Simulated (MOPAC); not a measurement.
Input file for MOPAC: AM1 on AsF, 2S+1 = 3, a spin state set in the input, which need not be the lowest, a point of a bond scan (R = 1.663 Å).

```
AM1 1SCF PRECISE CHARGE=0 UHF MS=1 THREADS=1
AsF

F      0.00000000 1     0.00000000 1     0.00000000 1
As     0.00000000 1     0.00000000 1     1.66287700 1
```

The log:

```
*******************************************************************************
 **                                                                           **
 **                              MOPAC v23.2.5                                **
 **                                                                           **
 *******************************************************************************
 ** MOPAC's Digital Object Identifier: https://doi.org/10.5281/zenodo.6511958 **
 **                                                                           **
 ** Please cite the open-source release paper for use of this MOPAC version:  **
 ** J. E. Moussa and J. J. P. Stewart (2026)                                  **
 ** MOPAC: An open-source semiempirical molecular orbital program             **
 ** J. Open Source Softw., 11(119), 8025, https://doi.org/10.21105/joss.08025 **
 *******************************************************************************

                              AM1 CALCULATION RESULTS

 *******************************************************************************
 *  AM1        - The AM1 Hamiltonian to be used
 *  UHF        - UNRESTRICTED HARTREE-FOCK CALCULATION
 *
 *
 *
 *                 CHARGE ON SYSTEM = 0
 *
 *
 *
 *  MS=        - IN MECI, MAGNETIC COMPONENT OF SPIN =  1.0
 *  PRECISE    - TIGHTER CRITERIA TO BE USED
 *  1SCF       - DO 1 SCF AND THEN STOP
 *  THREADS=1  - MULTI-THREADING NOT USED
 *  T=         - A TIME OF 172800.0 SECONDS REQUESTED
 *  DUMP=N     - RESTART FILE WRITTEN EVERY 7200.0 SECONDS REQUESTED
 *******************************************************************************
AM1 1SCF PRECISE CHARGE=0 UHF MS=1 THREADS=1
 AsF

   ATOM   CHEMICAL          X               Y               Z
  NUMBER   SYMBOL      (ANGSTROMS)     (ANGSTROMS)     (ANGSTROMS)

     1       F          0.00000000  *   0.00000000  *   0.00000000  *
     2      As          0.00000000  *   0.00000000  *   1.66287700  *



          CARTESIAN COORDINATES

    NO.       ATOM           X           Y           Z

     1         F          0.0000      0.0000      0.0000
     2        As          0.0000      0.0000      1.6629

  F: (AM1): M.J.S. DEWAR AND E. G. ZOEBISCH, THEOCHEM, 180, 1 (1988).
 As: (AM1): J. J. P. STEWART, J. MOL. MOD., 10, 155-164 (2004)

           Empirical Formula: F As  =     2 atoms



      MOLECULAR POINT GROUP   :   C*v


          UHF CALCULATION, NO. OF ALPHA ELECTRONS =    7
                           NO. OF BETA  ELECTRONS =    5

 -------------------------------------------------------------------------------
 AM1 1SCF PRECISE CHARGE=0 UHF MS=1 THREADS=1
 AsF



     1SCF WAS SPECIFIED, SO BFGS WAS NOT USED
     SCF FIELD WAS ACHIEVED


                              AM1 CALCULATION
                                                       MOPAC v23.2.5 Linux




          FINAL HEAT OF FORMATION =         -9.21449 KCAL/MOL =     -38.55343 KJ/MOL


          COSMO AREA              =         71.36 SQUARE ANGSTROMS
          COSMO VOLUME            =         54.82 CUBIC ANGSTROMS

          IONIZATION POTENTIAL    =          8.880846 EV
          ALPHA SOMO LUMO (EV)    =         -8.881  1.910
          BETA  SOMO LUMO (EV)    =        -12.656 -0.994
          NO. OF ALPHA ELECTRONS  =          7
          NO. OF BETA  ELECTRONS  =          5
          MOLECULAR WEIGHT        =         93.9200         POINT GROUP:  C*v

          MOLECULAR DIMENSIONS (Angstroms)

            Atom       Atom       Distance
           As     2    F     1     1.66288
           As     2    F     1     0.00000
            F     1   As     2     0.00000


          SCF CALCULATIONS        =          1





   ATOM   CHEMICAL          X               Y               Z
  NUMBER   SYMBOL      (ANGSTROMS)     (ANGSTROMS)     (ANGSTROMS)

     1       F          0.00000000  *   0.00000000  *   0.00000000  *
     2      As          0.00000000  *   0.00000000  *   1.66287700  *

                             CARTESIAN COORDINATES

   1    F        0.000000000     0.000000000     0.000000000
   2   As        0.000000000     0.000000000     1.662877000


           Empirical Formula: F As  =     2 atoms



      MOLECULAR POINT GROUP   :   C*v


          ALPHA EIGENVALUES
 -48.36387 -18.87439 -15.63519 -15.63519 -13.25526  -8.88085  -8.88085   1.90956


           BETA EIGENVALUES
 -47.36277 -18.12209 -14.36179 -14.36179 -12.65605  -0.99428  -0.99428   2.34016


              NET ATOMIC CHARGES AND DIPOLE CONTRIBUTIONS

  ATOM NO.   TYPE          CHARGE      No. of ELECS.   s-Pop       p-Pop
    1          F          -0.326137        7.3261     1.88704     5.43910
    2         As           0.326137        4.6739     1.93419     2.73967
 DIPOLE           X         Y         Z       TOTAL
 POINT-CHG.     0.000     0.000     2.605     2.605
 HYBRID        -0.000    -0.000    -1.508     1.508
 SUM           -0.000    -0.000     1.096     1.096


          ATOMIC ORBITAL ELECTRON POPULATIONS

     Atom    s        px        py        pz
    1  F   1.88704   1.88354   1.88354   1.67202
    2 As   1.93419   1.11646   1.11646   0.50675


                    (SZ)    =    1.000000
                    (S**2)  =    2.000460


          ATOMIC ORBITAL SPIN POPULATIONS

    Atom   Total    s     px     py     pz
         Atomic
    1  F  0.2386  0.004  0.116  0.116  0.001
    2 As  1.7614  0.007  0.884  0.884 -0.012

 **********************
 *                    *
 * JOB ENDED NORMALLY *
 *                    *
 **********************




 == MOPAC DONE ==
```

The run finished.

Cost: around 0.05 core-seconds (rough).
